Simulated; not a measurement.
Values are calculated unless marked as measured or tabulated.
Species: neutral tennessine. Configuration: [Rn] 5f14 6d10 7s2 7p5 (a chosen configuration; the ground configuration is not known).

Level of theory: Dirac Kohn-Sham, PBE, spin-unpolarised, spherical densities, finite nucleus; open shells fill j = l - 1/2 first; Fermi nuclear charge, rms radius 6.13 fm (estimated from 0.836 A^(1/3) + 0.57 fm) (a radial shooting solver on a logarithmic mesh with Libxc functionals).

Energy parts (eV):
total: -1456536.65
kinetic: 2198593.48
electron-nucleus: -4143540.43
Hartree: 509393.10
exchange-correlation: -20982.79

Orbitals (lengths in bohr, moments of r in powers of bohr; r(90%) holds 90 % of the orbital's charge):
| orbital | occ. | eigenvalue (eV) | <r> | <r^2> | r(90%) | <r^4> |
|---|---|---|---|---|---|---|
| 1s1/2 | 2 | -216200.0 | 0.008990 | 0.0001198 | 0.0173 | 4.665e-08 |
| 2s1/2 | 2 | -44939.77 | 0.03680 | 0.001683 | 0.0600 | 5.387e-06 |
| 2p1/2 | 2 | -44031.83 | 0.02801 | 0.001050 | 0.0499 | 2.684e-06 |
| 2p3/2 | 4 | -30005.45 | 0.04237 | 0.002197 | 0.0692 | 9.592e-06 |
| 3s1/2 | 2 | -12176.64 | 0.09839 | 0.01127 | 0.147 | 0.0001971 |
| 3p1/2 | 2 | -11683.10 | 0.09029 | 0.009707 | 0.139 | 0.0001551 |
| 3p3/2 | 4 | -8264.831 | 0.1159 | 0.01569 | 0.174 | 0.0003868 |
| 3d3/2 | 4 | -7443.852 | 0.09851 | 0.01142 | 0.154 | 0.0002301 |
| 3d5/2 | 6 | -6896.107 | 0.1053 | 0.01291 | 0.162 | 0.0002867 |
| 4s1/2 | 2 | -3565.548 | 0.2113 | 0.05069 | 0.304 | 0.003684 |
| 4p1/2 | 2 | -3312.175 | 0.2060 | 0.04864 | 0.300 | 0.003475 |
| 4p3/2 | 4 | -2323.648 | 0.2522 | 0.07235 | 0.364 | 0.007554 |
| 4d3/2 | 4 | -1920.007 | 0.2430 | 0.06809 | 0.359 | 0.007029 |
| 4d5/2 | 6 | -1768.962 | 0.2548 | 0.07464 | 0.375 | 0.008393 |
| 4f5/2 | 6 | -1241.278 | 0.2337 | 0.06289 | 0.355 | 0.006616 |
| 4f7/2 | 8 | -1196.194 | 0.2392 | 0.06572 | 0.362 | 0.007181 |
| 5s1/2 | 2 | -974.0002 | 0.4151 | 0.1930 | 0.584 | 0.05160 |
| 5p1/2 | 2 | -856.2495 | 0.4191 | 0.1977 | 0.594 | 0.05491 |
| 5p3/2 | 4 | -563.9859 | 0.5071 | 0.2887 | 0.717 | 0.1167 |
| 5d3/2 | 4 | -390.0266 | 0.5307 | 0.3190 | 0.763 | 0.1475 |
| 5d5/2 | 6 | -350.1249 | 0.5555 | 0.3492 | 0.798 | 0.1768 |
| 5f5/2 | 6 | -141.8564 | 0.6200 | 0.4436 | 0.923 | 0.3147 |
| 5f7/2 | 8 | -132.7117 | 0.6344 | 0.4645 | 0.945 | 0.3455 |
| 6s1/2 | 2 | -202.3460 | 0.8251 | 0.7576 | 1.16 | 0.7946 |
| 6p1/2 | 2 | -156.6741 | 0.8674 | 0.8402 | 1.22 | 0.9936 |
| 6p3/2 | 4 | -88.3631 | 1.081 | 1.306 | 1.53 | 2.427 |
| 6d3/2 | 4 | -33.5003 | 1.310 | 1.947 | 1.91 | 5.875 |
| 6d5/2 | 6 | -27.2744 | 1.398 | 2.221 | 2.05 | 7.758 |
| 7s1/2 | 2 | -23.4993 | 1.890 | 4.001 | 2.71 | 23.63 |
| 7p1/2 | 2 | -12.1340 | 2.217 | 5.578 | 3.25 | 49.06 |
| 7p3/2 | 3 | -4.5514 | 3.185 | 11.69 | 4.80 | 232.0 |

The highest occupied level is 7p3/2 at -4.551 eV. The density falls to 0.001 e/bohr^3 at r = 4.88 bohr. The electron density at the nucleus is 5.551e+07 e/bohr^3. Summed over all electrons, <r^2> = 97.81 bohr^2, which gives a Langevin (diamagnetic) susceptibility term of -77.5 x 10^-6 cm^3/mol.

The calculation behind this took 4.8 s of wall time on one thread (processor not recorded).
